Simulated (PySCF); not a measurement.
Species: C5H6NO2 (doublet state).
Z-matrix (Å and degrees, GFN2-xTB geometry), rows numbered from 1:
```
O 
C   1  1.2017
N   2  1.3141  1  131.36
C   3  1.2895  2  139.17  1  -130.75
C   4  1.3837  3  132.80  2  -162.33
C   5  1.5060  4   93.11  3  -173.78
O   6  1.3948  5  118.39  4  -121.98
C   4  1.5207  3  133.44  2    24.74
H   2  1.1299  1  118.96  3   170.20
H   5  1.0728  4  134.06  3     1.97
H   6  1.0947  5  113.99  4   113.54
H   7  0.9645  6  109.36  5    45.33
H   8  1.0871  4  115.57  3    57.17
H   8  1.0892  4  114.35  3   -71.17
```

The hyperfine couplings belong to this conformer and change with its torsions.

Identity: `O=C[N]C1=C[C@@H](O)C1` [radical].

Method: UKS B3LYP, pcH-1 on C H N O, non-relativistic, mean-field spin-orbit, GIAO (PySCF 2.14.0). The structure is a single GFN2-xTB conformer in the gas phase; no vibrational or solvent corrections. A GFN2-xTB geometry isn't a minimum of the functional, and hyperfine couplings can be far from their values at a DFT geometry. The frame is twisted about the C2–N3 bond at this geometry (dihedral H9–C2–N3–C4 = 58°); couplings at other torsion angles weren't computed. No stability test was run, so a lower SCF solution isn't excluded. ⟨S²⟩ is 0.773 where a pure state has 0.75.

Q: Break the g tensor into its mass correction, gauge correction and orbital-Zeeman/spin–orbit terms.

A: 
| Δg (ppm) | 1 | 2 | 3 |
| --- | --- | --- | --- |
| relativistic mass correction | -181 | -181 | -181 |
| gauge correction | 10 | 43 | 41 |
| orbital Zeeman/spin–orbit | 133 | 425 | 1826 |
| total | -39 | 288 | 1686 |

So g = 2.00228, 2.00261, 2.00401 and g_iso = 2.00296; the tensor is rhombic: the two nearest values differ by 19 % of g3 − g1. 

Q: What effective moment and Curie constant follow for a powder?

A: With the mean of g² = 4.0119 and S(S+1) = 0.75: μ_eff = √(⟨g²⟩S(S+1)) = 1.735 μB and χT = 0.12505·⟨g²⟩·S(S+1) = 0.376 cm³ K/mol (cgs; spin-Hamiltonian part alone).

Q: What are the electron Larmor frequencies g μB B/h along the three axes at 3350 mT?

A: 93.8818, 93.8971, 93.9626 GHz for g1, g2 and g3, a range of 80.9 MHz.

Q: At 34.05 GHz, how far is the centre of the isotropic spectrum from where a free electron (g = 2.002319) resonates?

A: B = hν/(g μB) with μB/h = 13.99624 MHz/mT gives 1214.99 mT for the free electron and 1214.60 mT at g_iso, 0.39 mT lower.

Q: In a frozen sample, at which fields do the three g values resonate at 9.5, 34, 94 and 263 GHz (hyperfine left aside), and which band first spreads them over more than twice a line width of 0.5 mT?

A: 
| band | GHz | B(g3) mT | B(g2) mT | B(g1) mT | spread mT |
| --- | --- | --- | --- | --- | --- |
| X | 9.5 | 338.70 | 338.93 | 338.99 | 0.29 |
| Q | 34.0 | 1212.18 | 1213.03 | 1213.23 | 1.04 |
| W | 94.0 | 3351.33 | 3353.67 | 3354.22 | 2.89 |
| J | 263.0 | 9376.60 | 9383.15 | 9384.68 | 8.08 |

The spread grows in proportion to the frequency. Q band is the first where it exceeds 1.0 mT.

The Mulliken spin populations are largest on C5 (+0.69), N3 (+0.45) and C4 (-0.19). The positive populations add up to 1.28 and the negative ones to -0.28, together 2S = 1. The angles at C5 add up to 359.8°, so it is planar; its axial dipolar tensor and the negative coupling of its proton fit spin in a p orbital normal to that plane.

The HOMO–LUMO gaps are 6.22 eV among the α and 2.74 eV among the β orbitals.

Time: 51 s of wall time (with the writing of density and orbital grids); peak memory 0.97 GiB. Hardware: an Arm Neoverse V2 with one thread (shared host).

The SMILES draws the unpaired electron on N3; the largest computed Mulliken spin population is on C5 (0.69 against 0.45).
